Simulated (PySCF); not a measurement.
Ga(H)2(OH)(MeCN) (C2H6GaNO), SMILES N#CC.[GaH2][OH] (of its parts, which are bonded in the computed structure), neutral, multiplicity 1.

Geometry: PBE0-D3(BJ)/def2-SVP. The structure was generated by enumeration; whether it is a known compound was not checked.

The numbers are results of PySCF with PBE0-D3(BJ)/def2-SVP, not measurements.

Frequencies are harmonic and unscaled.

```
mode  ν (cm⁻¹)  IR (km/mol)  moving atoms (share of kinetic energy)
----  --------  -----------  --------------------------------------
1           11          0.1                                  H 95 %
2           43          3.6          O 39 %, N 24 %, C 21 %, H 14 %
3           68          3.9                  N 53 %, C 22 %, H 22 %
4          170          4.4         C 34 %, N 31 %, Ga 16 %, O 13 %
5          189         15.1  Ga 31 %, N 22 %, O 20 %, C 18 %, H 9 %
6          290        111.1                                  H 89 %
7          387          5.8                  C 51 %, H 35 %, N 13 %
8          409          1.3                  C 51 %, N 29 %, H 20 %
9          478         74.3                           H 80 %, N 9 %
10         528         12.9                                  H 90 %
11         664        174.4                 O 64 %, Ga 19 %, H 16 %
12         684        209.6                          H 85 %, O 11 %
13         740         97.8                                  H 95 %
14         824         98.6                           H 89 %, O 9 %
15         981          3.5                  C 52 %, N 29 %, H 19 %
16        1034          7.2                          H 65 %, C 35 %
17        1035          7.2                          H 65 %, C 34 %
18        1380          3.1                          H 76 %, C 24 %
19        1432         15.9                                  H 97 %
20        1432         16.1                                  H 97 %
21        1936        253.8                                  H 98 %
22        1974        147.5                                  H 99 %
23        2455         55.0                          C 61 %, N 39 %
24        3077          0.7                                  H 97 %
25        3186          4.2                          H 90 %, C 10 %
26        3187          3.6                          H 90 %, C 10 %
27        3923         36.1                                  H 94 %
```
